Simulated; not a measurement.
Consider the ligand exchange at the Al–C bond: `C=[C](Cl)[AlH][F]` + HBr → `[F][AlH][Br]` + `C=CCl`.

Program: an electronic-structure code. Geometries: PBE0-D4/def2-TZVP. ΔE: electronic, gas phase. CCSD(T)/CBS adds triple-zeta CCSD(T) − MP2 to the extrapolated MP2 energy (def2 sets, frozen cores). This one scheme is used for every species. Functionals use def2-TZVPP. For Br outer-core shells are correlated without core-valence functions, which leaves a few kJ/mol of doubt a bond. Scalar relativity is left out up to krypton. Each species was taken in one conformer, which may not be the lowest.

```csv
level,ΔE (kcal/mol)
BHLYP,-37.7
MP2/CBS(def2),-37.0
```

Problem. What does CCSD(T)/CBS give? (An estimate is asked.)

Solution. The calculation gave: -36.2 kcal/mol. The listed levels differ from it by -1.5, -0.8 kcal/mol.

Largest T1 diagnostic among the species: 0.012.

From BLYP to BHLYP (50 % exact exchange), in def2-TZVPP and without D4, ΔE moves by −2.7 kcal/mol. Leaving LDA and LC-ωPBE aside and taking each functional with its dispersion term where it has one, the values, not all of them listed here, spread over 3.6 kcal/mol, from r2SCAN0-D4 to BLYP-D4. LDA lies +1.0 kcal/mol from PBE without D4.

CCSD(T)/CBS has its own doubt, a few kJ/mol and more with outer-core shells, so smaller differences from it don't rank the levels.

Wall times of runs on species here (2 to 8 atoms): BLYP-D4/def2-TZVPP single point (4 runs), 0.44 to 3.5 s each; PBE0-D4/def2-TZVP vibrational analysis (4 runs), 3.5 s to 3.4 min each. They ran on 2 to 4 threads of various AMD EPYC, Arm Neoverse and Intel Xeon processors (where recorded). Some hosts were shared with other jobs. The program was a development build.
